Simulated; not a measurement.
Molecule: sum formula H$_{7}$SiN$_{3}$O, charge 0, multiplicity 1. SMILES: N[Si](N)(N)O

Atoms: N1, Si2, N3, N4, O5, H6, H7, H8, H9, H10, H11, H12. Bonds: N1-Si2, N1-H6, N1-H7, Si2-N3, Si2-N4, Si2-O5, N3-H8, N3-H9, N4-H10, N4-H11, O5-H12.

Optimised bond lengths (Å) and angles (degrees) at several levels: SVWN5/def2-TZVP with the program; B3LYP-D3(BJ)/def2-TZVP with the program; PBE0/def2-TZVP with the program.

```csv
coordinate,SVWN5/def2-TZVP,B3LYP-D3(BJ)/def2-TZVP,PBE0/def2-TZVP
N1-Si2,1.699,…,1.706
N1-H6,1.015,…,1.005
Si2-N3,1.700,…,1.707
Si2-N4,1.714,…,1.721
Si2-O5,1.648,…,1.651
N3-H8,1.017,…,1.006
N4-H10,1.018,1.008,1.008
O5-H12,0.970,…,0.958
Si2-N1-H6,122.4,…,121.7
Si2-N1-H7,120.3,…,120.3
```

Task: Complete the blanks.

Result: 
- N1-Si2, B3LYP-D3(BJ)/def2-TZVP: 1.709
- N1-H6, B3LYP-D3(BJ)/def2-TZVP: 1.006
- Si2-N3, B3LYP-D3(BJ)/def2-TZVP: 1.710
- Si2-N4, B3LYP-D3(BJ)/def2-TZVP: 1.724
- Si2-O5, B3LYP-D3(BJ)/def2-TZVP: 1.656
- N3-H8, B3LYP-D3(BJ)/def2-TZVP: 1.007
- O5-H12, B3LYP-D3(BJ)/def2-TZVP: 0.960
- Si2-N1-H6, B3LYP-D3(BJ)/def2-TZVP: 121.9
- Si2-N1-H7, B3LYP-D3(BJ)/def2-TZVP: 120.7
